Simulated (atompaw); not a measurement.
# Fe (Z = 26): variants of one PAW (atompaw) potential

Base potential:

atompaw 4.2.0.5 input, output lines left out:

```
Fe 26
LDA-PW scalarrelativistic loggrid 1500 logderivrange -3 5 201
4 4 3 0 0 0
4 1 0
3 2 6
0 0 0
c
c
c
v
c
c
v
v
2
2.35 1.70 1.90 1.60
y
0.35
n
y
2.6
n
y
4.45
n
custom rrkj vanderbiltortho besselshape
bessel
2.35
2.00
2.35
2.35
1.40
1.40
```

Cutoffs, loose and tight: the cutoffs (Ry, on a coarse ladder) from which the occupation-weighted sum of valence levels, in a spherical-Bessel basis at the reference potential, stays within 10 and 1 mRy of its value at 400 Ry. They see the waves, projectors and local potential, not the compensation charge or the core. A dash means not determined.

A true bound ghost makes a file unfit for plane-wave use even where its test errors are small: the radial tests pick states by their node count and pass the ghost by.

| change | outcome | cutoff, loose | cutoff, tight | bound ghosts |
| --- | --- | --- | --- | --- |
| base | generated | 50 Ry | 90 Ry | none |
| augmentation besselshape compensation charge, radius 1.70 bohr; PAW radius 2.35 bohr; waves and projectors: custom polynom2 7 10 vanderbiltortho | failed: atompaw: The overlap operator has at least one negative eigenvalue! | – | – | – |
| local potential bessel scheme, radius 2.30 bohr | generated | 50 Ry | 90 Ry | none |
| wave 4s channel at 0.35 Ry: rc 2.00 bohr becomes 4s channel at 0.35 Ry: rc 2.26 bohr | generated | 50 Ry | 90 Ry | none |
| wave 4p channel at 2.6 Ry: rc 2.35 bohr becomes 4p channel at -0.02 Ry: rc 2.35 bohr | generated | 50 Ry | 90 Ry | none |
| waves 4s (bound); 4s channel at 0.35 Ry; 4p (bound); 4p channel at 2.6 Ry; 3d (bound); 3d channel at 4.45 Ry; augmentation besselshape compensation charge, radius 1.70 bohr; PAW radius 2.35 bohr; waves and projectors: bloechl | failed: atompaw: The overlap operator has at least one negative eigenvalue! | – | – | – |

Q: What comes out with this change to the base: local potential vpsmatchnc scheme with l = 3 at -0.5 Ry, radius 1.90 bohr?

A: outcome: generated; cutoff, loose: 50 Ry; cutoff, tight: 90 Ry; bound ghosts: s.

Timing: 7 timed runs behind this (2 unconverged or failed) lasted 5.5 to 5.9 s of wall time each (median 5.6 s), on one thread (processor not recorded).
